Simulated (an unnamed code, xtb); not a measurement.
**Relative energy of two structures of C2H5Zn**

We compare a, the doublet with the links of `C[CH2][Zn]`, with b, a doublet given by its coordinates. Both are isolated molecules in the gas phase, relaxed with PBE0-D3(BJ)/def2-SVP.

a (Å):

```yaml
atoms:
  - { symbol: C, position_ang: [-1.2088, 1.4076, 1.4790] }
  - { symbol: C, position_ang: [-2.1933, 1.2806, 2.6252] }
  - { symbol: Zn, position_ang: [-2.8093, -0.6437, 2.9757] }
  - { symbol: H, position_ang: [-1.6332, 1.0537, 0.5254] }
  - { symbol: H, position_ang: [-0.2879, 0.8285, 1.6560] }
  - { symbol: H, position_ang: [-0.8968, 2.4556, 1.3166] }
  - { symbol: H, position_ang: [-1.7685, 1.6207, 3.5849] }
  - { symbol: H, position_ang: [-3.1231, 1.8470, 2.4465] }
```

b (Å):

```xyz
8

C     0.1965   -0.8014    0.1093
C     1.0038    0.1984    0.7988
Zn   -1.4305    0.3259    0.1079
H    -2.5890    1.3477    0.2038
H     0.5122   -1.0292   -0.9199
H     1.0705    0.2230    1.8899
H     0.0238   -1.7318    0.6709
H     1.5752    0.9492    0.2460
```

Close contacts (Å): C1–C2 1.46, C1–Zn3 1.98, C2–Zn3 2.53, C1–H5 1.10, C1–H7 1.10, C2–H6 1.09, C2–H8 1.09, Zn3–H4 1.55.

**Question.** Which of the two would you expect CCSD(T)/def2-SVP + ΔMP2/def2-TZVPP electronic energies to favour?

**Answer.** Structure a; the calculation gives E(b) − E(a) = +20.9 kcal/mol.

The same difference at several levels:

```json
{"level": "PBE0-D3(BJ)/def2-SVP", "geometry": "PBE0-D3(BJ)/def2-SVP", "E(b) − E(a) (kcal/mol)": "+20.9", "departure from the last row (kcal/mol)": "0.0", "job, with rough time for the two": "optimisation, 23 s"}
{"level": "HF/def2-SVP", "geometry": "PBE0-D3(BJ)/def2-SVP", "E(b) − E(a) (kcal/mol)": "+22.3", "departure from the last row (kcal/mol)": "+1.3", "job, with rough time for the two": "part of the CCSD(T) run"}
{"level": "MP2/def2-SVP", "geometry": "PBE0-D3(BJ)/def2-SVP", "E(b) − E(a) (kcal/mol)": "+22.5", "departure from the last row (kcal/mol)": "+1.5", "job, with rough time for the two": "part of the CCSD(T) run"}
{"level": "CCSD(T)/def2-SVP", "geometry": "PBE0-D3(BJ)/def2-SVP", "E(b) − E(a) (kcal/mol)": "+22.5", "departure from the last row (kcal/mol)": "+1.5", "job, with rough time for the two": "single point"}
{"level": "CCSD(T)/def2-SVP + ΔMP2/def2-TZVPP", "geometry": "PBE0-D3(BJ)/def2-SVP", "E(b) − E(a) (kcal/mol)": "+20.9", "departure from the last row (kcal/mol)": "", "job, with rough time for the two": "single point, 17 s"}
```

None of the levels shown reverses the order. The largest departure from CCSD(T)/def2-SVP + ΔMP2/def2-TZVPP is that of MP2/def2-SVP, 1.5 kcal/mol. Levels run at GFN2-xTB geometries aren't shown. The last row adds to CCSD(T) the change of the MP2 difference between the two basis sets, here −1.5 kcal/mol.

With harmonic frequencies from PBE0-D3(BJ)/def2-SVP (ideal gas, rigid rotor, one conformer each, 298.15 K, 1 atm): the zero-point term adds −4.7 kcal/mol; ΔH is +16.7 and ΔG +16.1 kcal/mol.

Open shells are spin-unrestricted. The correlated steps freeze 7 core orbitals; the last core shell of Zn is correlated, in a basis made for valence electrons. Codes used: unnamed code; the last row on 2 threads of AMD EPYC 9R45 96-Core Processor (Zen 5) on a shared host.

Cost: 14 timed runs behind this (inputs of 8 atoms), on 2 threads of AMD EPYC 9R45 (Zen 5). The machines were shared, so the times are rough. The unnamed code was a development build.
